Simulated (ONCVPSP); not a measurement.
## Building the ONCV potential for Fe (Z = 26) (PBE, fully relativistic).

- Element: iron (Fe)
- Generator: ONCVPSP 4.0.1
- Type: optimised norm-conserving Vanderbilt (ONCV)
- Functional: PBE
- Relativity: fully relativistic
- Frozen core: [Ar]
- Valence charge: 8
- Reference configuration: 3d6 4s2
- Partial waves: 4s: rc 1.80 bohr, ncon 4, nbas 7, qcut 4.6 1/bohr, 2 projectors, debl 4 Ha; p scattering state at 0.12 Ha: rc 1.50 bohr, ncon 5, nbas 9, qcut 5.1 1/bohr, 2 projectors, debl 3.7 Ha; 3d: rc 1.40 bohr, ncon 5, nbas 9, qcut 11.5 1/bohr, 1 projector
- Local potential: polynomial inside 1.20 bohr (lpopt 5, dvloc0 0 Ha)
- Core correction: none

Open shells are filled in proportion to 2j + 1.

All-electron outer shells of the reference configuration (PBE, scalar-relativistic, ld1.x):

| shell | level (eV) | outermost node (bohr) | outermost maximum (bohr) |
| --- | --- | --- | --- |
| 3p | -60.04 | 0.30 | 0.72 |
| 3d | -7.50 | – | 0.71 |
| 4s | -5.29 | 1.00 | 2.41 |

(1) Is a potential produced?

## Answers

(1) No. ONCVPSP 4.0.1 stopped with "optimize: ERROR ps0norm > uunorm, code will stop": the continuity conditions at rc already need more norm inside rc than the all-electron wave has, so norm conservation cannot be met. It happened in the s channel.

Timing: the ONCVPSP run behind this lasted 0.28 s of wall time on one thread (processor not recorded).
